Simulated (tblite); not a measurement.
Compound: C7H13P.
Structure used (GFN2-xTB), in Å, numbered top down from 1:
```xyz
21
C7H13P angstrom
C      4.3888    0.2560   -0.5607
C      3.1211   -0.5000   -0.7610
C      1.9240   -0.0863   -0.3517
P      0.4217   -1.0512   -0.6258
C     -0.7157   -0.0479    0.0873
C     -2.1717   -0.3798    0.1425
C     -2.9820    0.6859   -0.6000
C     -2.6330   -0.4797    1.5987
H      4.2089    1.1912   -0.0350
H      5.0950   -0.3433    0.0140
H      4.8527    0.4738   -1.5229
H      3.2146   -1.4469   -1.2780
H      1.8221    0.8604    0.1672
H     -0.4324    0.8944    0.5435
H     -2.3344   -1.3474   -0.3452
H     -4.0418    0.4416   -0.5741
H     -2.6645    0.7465   -1.6388
H     -2.8414    1.6613   -0.1379
H     -3.6896   -0.7341    1.6441
H     -2.0672   -1.2469    2.1228
H     -2.4842    0.4692    2.1104
```

Computed values, GFN2-xTB/tblite, gas phase, harmonic and unscaled. This tight-binding method is rough: wavenumbers can miss measured ones by several per cent, in bad cases by 10 to 20. One conformer, not necessarily the lowest.

Harmonic wavenumbers (cm⁻¹): 48.2, 55.3, 86.0, 105.9, 170.5, 201.6, 213.4, 220.4, 253.7, 261.0, 374.4, 408.6, 413.2, 465.2, 683.5, 733.3, 803.8, 875.2, 946.8, 953.4, 980.8, 981.7, 982.9, 1026.2, 1068.9, 1108.5, 1123.0, 1152.5, 1189.1, 1215.1, 1244.5, 1281.5, 1306.8, 1374.6, 1397.5, 1400.1, 1414.4, 1472.6, 1478.9, 1494.5, 1495.6, 1502.6, 1507.1, 1657.3, 2929.7, 2993.4, 3000.5, 3008.2, 3009.3, 3022.1, 3025.5, 3027.2, 3031.8, 3033.5, 3033.9, 3035.2, 3052.6.

A = 4852, B = 588.1, C = 583.7 MHz; mass 128.075 u (most abundant isotopes); point group Cs, symmetry number 1.

Question: What is the zero-point energy?

Answer: ½Σν̃ = 39166 cm⁻¹ = 111.98 kcal/mol.

Question: Entropy at 350 K, 1 bar (ideal gas, RRHO, classical rotation)?

Answer: Translation 41.28, rotation 30.12, vibration 39.90: S = 111.3 cal/(mol K).

Question: And Cp and H(350 K) − H(0)?

Answer: Cp = 45.74 cal/(mol K), of which vibrations give 37.79 (their classical limit is 57 R = 113.3); H(350 K) − H(0) = 9.84 kcal/mol without the zero-point energy, 7.06 from vibrations.

Question: Blend soft modes into free rotors: weight 1/[1 + (100 cm⁻¹/ν̃)⁴] for the oscillator and the rest for a rotor with moment μB/(μ + B), μ = h/(8π²ν), B = 10⁻⁴⁴ kg m². What vibrational entropy results?

Answer: 36.37 cal/(mol K) in place of 39.90, which changes −T·S at 350 K by +1.23 kcal/mol.

Question: Which modes carry the vibrational entropy at 350 K?

Answer: 48.2 cm⁻¹: 5.21; 55.3 cm⁻¹: 4.94; 86.0 cm⁻¹: 4.06; 105.9 cm⁻¹: 3.66; 170.5 cm⁻¹: 2.73; 201.6 cm⁻¹: 2.42 cal/(mol K); the other 51 give 16.89 together.

Question: What must be added to the electronic energy to get the Gibbs energy at 350 K and 1 bar?

Answer: ZPE + [H(350 K) − H(0)] − T·S = 111.98 + 9.84 − 38.96 = 82.86 kcal/mol.

Question: How do the functions run with temperature in this model?

Answer: 
```tsv
T (K)	S (cal/(mol K))	Cp (cal/(mol K))	H − H(0) (kcal/mol)	G − H(0) (kcal/mol)	ln q(vib)
150	81.9	26.7	2.65	-9.64	3.81
250	97.7	35.8	5.77	-18.65	6.96
298.15	104.4	40.5	7.61	-23.52	8.41
400	117.7	50.7	12.25	-34.84	11.36
600	141.6	67.5	24.16	-60.82	16.92
900	172.5	84.4	47.14	-108.08	24.72
```

q(vib) and H(0) count from the zero-point level.

Hindered rotation and anharmonicity are outside this model. Other conformers, if any are populated, would add a mixing term that is left out.
